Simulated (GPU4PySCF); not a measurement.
GPU4PySCF input file for Si(Ph)(OMe)3 (C9H14O3Si), SMILES CO[Si](OC)(OC)c1ccccc1, PBE0/pcSseg-1. The structure is a stationary point at ωB97X-D3(BJ)/def2-TZVP. The isomer is the one that the SMILES or the coordinates give; other isomers of the formula were not compared. Other conformers were not sampled.

```python
import numpy as np
import cupy as cp
from pyscf import gto, lo
from gpu4pyscf import dft
from gpu4pyscf.properties import shielding

mol = gto.M(
    atom='''
    C    -0.91324193    1.18342688    2.51929613
    O    -1.35317364    1.29802182    1.17639266
    Si   -0.93498583    0.18780265    0.05134064
    O    -1.52898574   -1.29800980    0.41355018
    C    -2.91812576   -1.52175807    0.59670961
    O    -1.59332631    0.78832627   -1.31922659
    C    -1.40426235    0.14724294   -2.56935047
    C     0.90006083   -0.02915117   -0.08166528
    C     1.52460131   -1.26248389    0.11496974
    C     2.90480311   -1.38669790    0.00757036
    C     3.68021718   -0.27545203   -0.29882106
    C     3.07502016    0.96044862   -0.49791922
    C     1.69595405    1.07912818   -0.38942951
    H     0.18045501    1.19660763    2.57909934
    H    -1.30811104    2.03316212    3.07851341
    H    -1.27712285    0.25775160    2.97907050
    H    -3.30866008   -0.91718051    1.42182128
    H    -3.06607487   -2.57768242    0.82907474
    H    -3.47938319   -1.27476624   -0.31039635
    H    -1.82841387   -0.86305276   -2.56542017
    H    -1.91096849    0.73896621   -3.33338867
    H    -0.34062159    0.07834243   -2.82187144
    H     0.91992981   -2.13067887    0.35429450
    H     3.37628216   -2.35140452    0.16291604
    H     4.75769118   -0.37170946   -0.38283209
    H     3.67875801    1.82945136   -0.73713677
    H     1.22976698    2.04802899   -0.54640507
    ''',
    basis='pcSseg-1',
    charge=0,
    spin=0,
    max_memory=12000,
    verbose=3,
)
mf = dft.RKS(mol, xc='pbe0').density_fit(auxbasis='def2-universal-jkfit')
mf.grids.atom_grid = (99, 590)
mf.conv_tol = 1e-10
mf.max_cycle = 100
mf.kernel()
dia, para = shielding.eval_shielding(mf)
sigma = (dia + para).get()
print('atom   isotropic/ppm   span/ppm')
for i, s in enumerate(sigma):
    w = np.linalg.eigvalsh((s + s.T) / 2)
    print(f'{mol.atom_symbol(i):2s}{i + 1:3d} {w.mean():14.3f} {w[2] - w[0]:11.3f}')
```

Log of the run:

```
converged SCF energy = -865.801509744251
atom   isotropic/ppm   span/ppm
C   1        133.864      76.063
O   2        312.319      88.940
Si  3        399.103      17.429
O   4        316.953      63.949
C   5        133.949      78.155
O   6        312.301      89.317
C   7        133.859      76.103
C   8         52.656     233.197
C   9         42.631     254.547
C  10         52.511     238.122
C  11         49.265     239.773
C  12         52.591     238.187
C  13         45.350     253.518
H  14         28.421      10.013
H  15         27.905      11.609
H  16         28.069      11.254
H  17         27.655      11.864
H  18         27.703      12.006
H  19         27.654      11.877
H  20         28.062      11.302
H  21         27.905      11.603
H  22         28.419       9.987
H  23         23.497      11.560
H  24         23.960       6.836
H  25         23.929       6.090
H  26         23.939       6.681
H  27         23.736      10.009
```

The calculation finished and met its thresholds.
